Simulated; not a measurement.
Reaction (cleavage of the B–Al bond): `[CH3][Al]([Cl])[BH]O` + H–F → `OBF` + `[CH3][AlH][Cl]`

Calculated with an electronic-structure code (gas phase, PBE0-D4/def2-TZVP geometries, no zero-point term in ΔE). CCSD(T)/CBS adds triple-zeta CCSD(T) − MP2 to the extrapolated MP2 energy (def2 sets, frozen cores). This one scheme is used for every species. Functionals use def2-TZVPP. One conformer a species, not always the lowest.

```json
{"level": "PBE", "ΔE (kJ/mol)": "-181.7"}
{"level": "r2SCAN", "ΔE (kJ/mol)": "-198.4"}
```

(1) What does CCSD(T)/CBS give? (Estimate.)

Largest T1 diagnostic among the species: 0.013.

Answers

(1) Computed: -184.8 kJ/mol. The listed levels differ from it by 3.1, -13.6 kJ/mol.

From PBE to PBE0 (25 % exact exchange), in def2-TZVPP and without D4, ΔE moves by −4.3 kJ/mol. In def2-TZVPP, CCSD(T) changes the Hartree–Fock value by +28.5 kJ/mol (the triples alone add +3.1 kJ/mol) and MP2 changes it by +24.6 kJ/mol.

CCSD(T)/CBS has its own doubt, a few kJ/mol and more with outer-core shells, so smaller differences from it don't rank the levels.

Wall times of runs on species here (2 to 10 atoms): PBE0-D4/def2-TZVPP single point (4 runs), 0.15 to 2.7 s each on 2 to 4 threads; PBE0-D4/def2-TZVP vibrational analysis (3 runs), 1.2 to 58 s each on 2 threads. The processor was Arm Neoverse V1 (where recorded). Some hosts were shared, and the program was a development build.
